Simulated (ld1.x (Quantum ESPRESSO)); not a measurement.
# revPBE ultrasoft dataset for Hg, scalar-relativistic all-electron reference.

| Quantity | Value |
| --- | --- |
| Element | mercury |
| Generator | ld1.x (Quantum ESPRESSO) 7.5 |
| Type | ultrasoft |
| Functional | revPBE |
| Relativity | scalar-relativistic |
| Frozen core | [Kr] 4d10 4f14 |
| Valence charge | 20 |
| Reference configuration | 5s2 5p6 5d10 6s1 6p0 (charge +1) |
| Partial waves | 5s (bound): rcut 1.30, rcutus 1.40 bohr; 6s (bound): rcut 1.30, rcutus 1.40 bohr; 5p (bound): rcut 1.50, rcutus 2.05 bohr; 6p (bound, empty): rcut 1.50, rcutus 2.05 bohr; 5d (bound): rc 0.60 bohr; 5d channel at -1 Ry: rc 0.60 bohr |
| Local potential | all-electron potential smoothed inside 1.75 bohr (lloc = -2) |
| Core correction | a·sin(br)/r model core inside 0.55 bohr |
| Augmentation charge | built from norm-conserving waves at rcut, not smoothed further |

All-electron outer shells of the reference configuration (revPBE, scalar-relativistic, ld1.x):

| shell | level (eV) | outermost node (bohr) | outermost maximum (bohr) |
| --- | --- | --- | --- |
| 5s | -127.15 | 0.47 | 0.82 |
| 4f | -104.82 | – | 0.37 |
| 5p | -75.54 | 0.51 | 0.93 |
| 5d | -18.77 | 0.55 | 1.17 |
| 6s | -14.58 | 1.08 | 2.13 |
| 6p | -7.36 | 1.27 | 2.87 |

(1) Is a potential produced?

## Answers

(1) No. ld1.x (Quantum ESPRESSO) 7.5 stopped with "chargeps: negative rho": the pseudo-density turned negative during the self-consistent test, most likely because a state had been found with a wrong node count and its wave set to zero before. Before that it printed "Warning: n=2, l=1 expected 0 nodes, found 1".

Cost: the calculation behind this lasted 0.77 s of wall time on one thread (processor not recorded).
